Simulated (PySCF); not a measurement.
Identify the unknown among the candidates.

All candidates are C5H11FO3Si.

| technique | computed result |
| --- | --- |
| 1H NMR | chemical shifts (computed TMS as zero) by class: 5.29 (1 H), 3.91 (3 H), 3.70 (1 H), 3.24 (1 H), 2.40 (1 H), 2.35 (1 H), 1.28 (3 H) ppm [GIAO PBE0/pcSseg-1] |
| Dipole | 2.96 D [PBE0/pcSseg-1] |
| Rotational structure | rotational constants A, B, C: 2.232, 0.637, 0.561 GHz [GFN2-xTB] |
| 13C NMR | chemical shifts (computed TMS as zero) by class: 187.0 (1 C), 58.1 (1 C), 52.1 (1 C), 31.4 (1 C), 12.6 (1 C) ppm [GIAO PBE0/pcSseg-1] |
| NMR, other nuclei | isotropic shieldings of nuclei other than C and H, by class: -48 (1 O), 121 (1 O), 315 (1 O), 322 (1 F), 397 (1 Si) ppm [GIAO PBE0/pcSseg-1] |

Gas-phase values; electronic properties from PySCF, density fitting. Levels stand in brackets. Isolated species at its GFN2-xTB geometry (one conformer only). NMR values are class means; diastereotopic atoms form classes of their own.

Task: Which candidate is it?
A. `CO[C@@H](C(C)=O)[Si@@H](F)OC`
B. `CCC(=O)OC[Si@@H](F)OC`
C. `CCO[Si@H]1OC[C@H](F)CO1`
D. `CO[C@@H](C(C)=O)[Si@H](F)OC`
E. `CC(=O)O[SiH2]O[C@@H](C)CF`

Result: B. It is `CCC(=O)OC[Si@@H](F)OC`. Numbering: `[CH3:1][CH2:2][C:3](=[O:4])[O:5][CH2:6][Si@@H:7]([F:8])[O:9][CH3:10]`. Its formula, C5H11FO3Si, gives 1 degree of unsaturation: 0 rings and 1 π bond in the structure found. 5 carbons fall into 5 classes; from least to most shielded: ester carbonyl carbon [C3] (187.0 ppm), sp3 carbon bound to oxygen [C6] (58.1 ppm), methoxy carbon [C10] (52.1 ppm), sp3 carbon next to a carbonyl [C2] (31.4 ppm), methyl carbon [C1] (12.6 ppm). Hydrogen classes from least to most shielded: 1 H on a fluorine-bound silicon, Si7 (5.29 ppm), 3 H on a methoxy carbon, C10 (3.91 ppm), 1 H on an sp3 carbon bound to oxygen, C6 (3.70 ppm), 1 H on an sp3 carbon bound to oxygen, C6 (3.24 ppm), 1 H on an sp3 carbon next to a carbonyl, C2 (2.40 ppm), 1 H on an sp3 carbon next to a carbonyl, C2 (2.35 ppm), 3 H on a methyl carbon, C1 (1.28 ppm, a mean of values up to 0.7 ppm apart in this geometry). The other shieldings belong to: -48 ppm, ester carbonyl oxygen [O4]; 121 ppm, ester single-bonded oxygen [O5]; 315 ppm, silyl ether oxygen [O9]; 322 ppm, silicon-bound fluorine [F8]; 397 ppm, fluorine-bound silicon [Si7]. The optimised geometry has point group C1 and is an asymmetric top.

The others, at the same levels:
- `CO[C@@H](C(C)=O)[Si@@H](F)OC` fails: its computed 13C shifts are 215.9 (1 C), 87.9 (1 C), 61.1 (1 C), 53.2 (1 C), 31.2 (1 C) ppm, 1H shifts are 4.77 (1 H), 4.01 (3 H), 3.75 (3 H), 3.29 (1 H), 2.39 (3 H) ppm and rotational constant A is 1.570 GHz (against 2.232 GHz).
- `CC(=O)O[SiH2]O[C@@H](C)CF` fails: its computed 13C shifts are 175.5 (1 C), 91.7 (1 C), 75.1 (1 C), 24.7 (1 C), 20.3 (1 C) ppm, 1H shifts are 5.20 (1 H), 4.95 (1 H), 4.86 (1 H), 4.64 (1 H), 4.45 (1 H), 2.12 (3 H), 1.19 (3 H) ppm and rotational constant A is 2.012 GHz (against 2.232 GHz).
- `CCO[Si@H]1OC[C@H](F)CO1` fails: it has 4 carbon classes against 5; its computed 13C shifts are 88.2 (1 C), 68.7 (2 C), 60.1 (1 C), 20.0 (1 C) ppm, 1H shifts are 4.76 (1 H), 4.52 (2 H), 4.50 (1 H), 4.08 (2 H), 3.95 (2 H), 1.28 (3 H) ppm and rotational constant A is 3.132 GHz (against 2.232 GHz).
- `CO[C@@H](C(C)=O)[Si@H](F)OC` fails: its computed 13C shifts are 214.5 (1 C), 88.3 (1 C), 60.8 (1 C), 53.5 (1 C), 31.4 (1 C) ppm, 1H shifts are 4.83 (1 H), 4.01 (3 H), 3.69 (3 H), 3.41 (1 H), 2.34 (3 H) ppm and rotational constant A is 1.269 GHz (against 2.232 GHz).

Each candidate is one conformer, not necessarily the lowest. The conformers computed, where there is a choice (atom-mapped SMILES and torsion angles):
- `[CH3:1][O:2][C@@H:3]([C:4]([CH3:5])=[O:6])[Si@@H:7]([F:8])[O:9][CH3:10]`: C1–O2–C3–C4 153°, O2–C3–C4–C5 15°, O2–C3–Si7–F8 -61°, C3–Si7–O9–C10 -166°
- `[CH3:1][O:2][C@@H:3]([C:4]([CH3:5])=[O:6])[Si@H:7]([F:8])[O:9][CH3:10]`: C1–O2–C3–C4 163°, O2–C3–C4–C5 17°, O2–C3–Si7–F8 61°, C3–Si7–O9–C10 172°

The conformers of `CCC(=O)OC[Si@@H](F)OC`, `CC(=O)O[SiH2]O[C@@H](C)CF` and `CCO[Si@H]1OC[C@H](F)CO1` aren't listed.

Cost: 5 timed runs behind this (PBE0/pcSseg-1 NMR shielding; inputs of 21 atoms) needed 89 s to 1.9 min of wall time each (median 96 s), on one thread of Arm Neoverse N1 or Intel Xeon at 2.7 GHz. The hosts were shared with other jobs, which can slow a run.
